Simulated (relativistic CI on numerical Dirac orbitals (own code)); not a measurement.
# Sensitivity of the levels of No⁵⁹⁺ to α and to the nuclear radius

Calculated at this level of theory: Dirac-Coulomb-Breit CI, separate exchange-only KLI orbitals for each configuration, derivatives by finite differences, unscaled Slater integrals, QED left out (own radial code, finite nucleus).

Configurations in the expansion (outside the closed core [Ar] 3d10): 4s2.4p6.4d7, 4s2.4p6.4d6.4f, 4s2.4p5.4d8, 4s2.4p4.4d9, 4s.4p6.4d8, 4p6.4d9, 4s2.4p6.4d6.5s, 4s.4p5.4d9. Levels of other configurations are missing.

With x = (α/α₀)² − 1 an excitation energy changes as ω = ω₀ + qx; K = 2q/ω₀ is the relative enhancement. Terms are leading LS components, so labels can repeat. The field-shift factor is F = δν/δ⟨r²⟩ for the transition from the lowest level.

Lowest level 4s2.4p6.4d7 4F_9/2.

| Level | ω₀ (cm⁻¹) | q (cm⁻¹) | K | F (GHz/fm²) |
| --- | --- | --- | --- | --- |
| 4s2.4p6.4d7 2P_3/2 | 59732 | 4848 | 0.162 | -3.92 |
| 4s2.4p6.4d7 2D_5/2 | 100648 | 9298 | 0.185 | 1.63 |
| 4s2.4p6.4d7 4F_7/2 | 749920 | 803800 | 2.14 | 115 |
| 4s2.4p6.4d7 4F_9/2 | 785205 | 798500 | 2.03 | 115 |
| 4s2.4p6.4d7 4P_3/2 | 797595 | 806500 | 2.02 | 115 |
| 4s2.4p6.4d7 4P_5/2 | 811430 | 809000 | 1.99 | 115 |
| 4s2.4p6.4d7 2P_1/2 | 814462 | 806100 | 1.98 | 110 |
| 4s2.4p6.4d7 2H_11/2 | 831896 | 797300 | 1.92 | 118 |
| 4s2.4p6.4d7 2F_7/2 | 865658 | 805500 | 1.86 | 116 |
| 4s2.4p6.4d7 2F_5/2 | 879584 | 801100 | 1.82 | 116 |
| 4s2.4p6.4d7 2D_3/2 | 972871 | 807800 | 1.66 | 119 |
| 4s2.4p6.4d7 4F_5/2 | 1535141 | 1.606e+06 | 2.09 | 228 |
| 4s2.4p6.4d7 4P_3/2 | 1556247 | 1.61e+06 | 2.07 | 226 |

At this charge energies of transitions that change n are usually good to better than 1 %, and those within a shell (Δn = 0) to a few per cent.
